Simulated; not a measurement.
No3+, configuration [Rn] 5f13.

Method: scalar-relativistic Kohn-Sham, r2SCAN, spin-polarised, spherical densities, finite nucleus; open shells are filled with parallel spins first (spin-orbit coupling, left out, can overturn this in heavy ions); meta-GGA in the generalised Kohn-Sham scheme; Fermi nuclear charge, rms radius 5.9 fm (estimated from 0.836 A^(1/3) + 0.57 fm); computed with a radial shooting solver on a logarithmic mesh with Libxc functionals.

Energy parts (eV):
total: -994422.11
kinetic: 1229003.78
electron-nucleus: -2569678.52
Hartree: 361780.90
exchange-correlation: -15528.27

Orbitals (lengths in bohr, moments of r in powers of bohr):
[
 {"orbital": "1s up", "occ.": "1", "eigenvalue (eV)": "-150127.1", "<1/r>": "149.8"},
 {"orbital": "1s down", "occ.": "1", "eigenvalue (eV)": "-150127.1", "<1/r>": "149.8"},
 {"orbital": "2s up", "occ.": "1", "eigenvalue (eV)": "-29314.93", "<1/r>": "35.42"},
 {"orbital": "2s down", "occ.": "1", "eigenvalue (eV)": "-29314.92", "<1/r>": "35.42"},
 {"orbital": "2p up", "occ.": "3", "eigenvalue (eV)": "-23338.79", "<1/r>": "27.63"},
 {"orbital": "2p down", "occ.": "3", "eigenvalue (eV)": "-23338.79", "<1/r>": "27.63"},
 {"orbital": "3s up", "occ.": "1", "eigenvalue (eV)": "-7674.892", "<1/r>": "12.90"},
 {"orbital": "3s down", "occ.": "1", "eigenvalue (eV)": "-7674.658", "<1/r>": "12.90"},
 {"orbital": "3p up", "occ.": "3", "eigenvalue (eV)": "-6049.495", "<1/r>": "10.76"},
 {"orbital": "3p down", "occ.": "3", "eigenvalue (eV)": "-6049.243", "<1/r>": "10.76"},
 {"orbital": "3d up", "occ.": "5", "eigenvalue (eV)": "-4856.680", "<1/r>": "9.830"},
 {"orbital": "3d down", "occ.": "5", "eigenvalue (eV)": "-4856.485", "<1/r>": "9.830"},
 {"orbital": "4s up", "occ.": "1", "eigenvalue (eV)": "-2097.140", "<1/r>": "5.650"},
 {"orbital": "4s down", "occ.": "1", "eigenvalue (eV)": "-2097.036", "<1/r>": "5.650"},
 {"orbital": "4p up", "occ.": "3", "eigenvalue (eV)": "-1567.326", "<1/r>": "4.822"},
 {"orbital": "4p down", "occ.": "3", "eigenvalue (eV)": "-1567.267", "<1/r>": "4.821"},
 {"orbital": "4d up", "occ.": "5", "eigenvalue (eV)": "-1110.414", "<1/r>": "4.341"},
 {"orbital": "4d down", "occ.": "5", "eigenvalue (eV)": "-1110.334", "<1/r>": "4.340"},
 {"orbital": "4f up", "occ.": "7", "eigenvalue (eV)": "-655.1046", "<1/r>": "3.995"},
 {"orbital": "4f down", "occ.": "7", "eigenvalue (eV)": "-654.9165", "<1/r>": "3.995"},
 {"orbital": "5s up", "occ.": "1", "eigenvalue (eV)": "-509.8104", "<1/r>": "2.611"},
 {"orbital": "5s down", "occ.": "1", "eigenvalue (eV)": "-509.2187", "<1/r>": "2.613"},
 {"orbital": "5p up", "occ.": "3", "eigenvalue (eV)": "-340.1083", "<1/r>": "2.209"},
 {"orbital": "5p down", "occ.": "3", "eigenvalue (eV)": "-339.3012", "<1/r>": "2.211"},
 {"orbital": "5d up", "occ.": "5", "eigenvalue (eV)": "-181.8127", "<1/r>": "1.864"},
 {"orbital": "5d down", "occ.": "5", "eigenvalue (eV)": "-180.8839", "<1/r>": "1.865"},
 {"orbital": "5f up", "occ.": "7", "eigenvalue (eV)": "-37.2310", "<1/r>": "1.324"},
 {"orbital": "5f down", "occ.": "6", "eigenvalue (eV)": "-36.3873", "<1/r>": "1.320"},
 {"orbital": "6s up", "occ.": "1", "eigenvalue (eV)": "-95.7810", "<1/r>": "1.115"},
 {"orbital": "6s down", "occ.": "1", "eigenvalue (eV)": "-95.1277", "<1/r>": "1.112"},
 {"orbital": "6p up", "occ.": "3", "eigenvalue (eV)": "-55.6621", "<1/r>": "0.8614"},
 {"orbital": "6p down", "occ.": "3", "eigenvalue (eV)": "-55.2690", "<1/r>": "0.8580"},
 {"orbital": "6d up", "occ.": "0", "eigenvalue (eV)": "-23.0866", "<1/r>": "0.5643"},
 {"orbital": "6d down", "occ.": "0", "eigenvalue (eV)": "-22.9170", "<1/r>": "0.5615"},
 {"orbital": "7s up", "occ.": "0", "eigenvalue (eV)": "-24.0260", "<1/r>": "0.4432"},
 {"orbital": "7s down", "occ.": "0", "eigenvalue (eV)": "-23.9082", "<1/r>": "0.4420"}
]

The highest occupied level is 5f down at -36.387 eV. The electron density at the nucleus is 1.636e+07 e/bohr^3 (large components only). Spin moment in Bohr magnetons: 1. The density falls to 0.001 e/bohr^3 at r = 3.22 bohr.

Run time: the calculation behind this needed 0.47 s (wall time) on one thread (processor not recorded).
